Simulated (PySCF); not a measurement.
## NMR parameters of Ag(NCMe)Cl

Ag(NCMe)Cl, C2H3AgClN, point group C3v.

Cartesian coordinates in Å; atom numbers follow the order of the lines, from 1:
```xyz
8

Ag   -0.007    0.013   -2.862
N    -0.004    0.006   -0.778
C    -0.001    0.000    0.375
C     0.004   -0.008    1.822
H     0.266    0.991    2.200
H     0.741   -0.736    2.189
H    -0.992   -0.284    2.197
Cl   -0.008    0.020   -5.144
```

GIAO calculations in PySCF on the PBE0-D3(BJ)/def2-SVP structure: isolated species, scalar relativity only through the core potential, equivalent atoms averaged; basis pcSseg-1 (def2-TZVP on Ag).

**Question.** Give the isotropic shieldings (ppm) with PBE0, wB97X-D.

**Answer.** 
```csv
atoms,environment,PBE0,wB97X-D
Cl8,chlorine bonded to Ag,1119,1141
N2,"nitrogen bonded to C, Ag",34.1,32.2
C3,"carbon bonded to C, N",64.8,61.9
C4,"carbon bonded to C, 3 H",183.2,182.6
H5/H6/H7,hydrogen on a carbon bonded to C,29.09,29.21
HOMO–LUMO gap (eV),–,5.74,9.35
```

**Question.** And the chemical shifts, against references computed in the same way?

**Answer.** 
| atoms | nucleus, reference | PBE0 | wB97X-D |
| --- | --- | --- | --- |
| Cl8 | ³⁵Cl, HCl | -176 | -202 |
| N2 | ¹⁵N, NH3 | 231.6 | 231.7 |
| C3 | ¹³C, TMS | 119.6 | 122.6 |
| C4 | ¹³C, TMS | 1.2 | 1.9 |
| H5/H6/H7 | ¹H, TMS | 2.17 | 2.17 |

**Question.** Which part of the shielding of Cl8 depends on the functional?

**Answer.** Diamagnetic: PBE0 1147, wB97X-D 1147 ppm; paramagnetic: PBE0 -28, wB97X-D -6 ppm. The diamagnetic part, set mainly by inner electrons, hardly moves; the paramagnetic part goes with low-lying magnetically allowed excitations and carries the spread.

Ag is described by an effective core potential, so it has no shielding of its own here; spin–orbit effects on the atoms bonded to it, which can be large, are absent, and the values of these neighbours are rough. Experimental scales use liquid or dissolved standards, which lie at an offset from isolated NH3 (liquid NH3: subtract about 20 ppm). Unscaled 15N shifts of sp2 nitrogen come out 20 to 40 ppm too high even then.

Wall times with 8 atoms in the input: PBE0/pcSseg-1 Ag:def2-TZVP NMR shielding, 7.2 s; wB97X-D/pcSseg-1 Ag:def2-TZVP NMR shielding, 9 s. They ran on one thread (processor not recorded). This isn't a like-for-like benchmark.
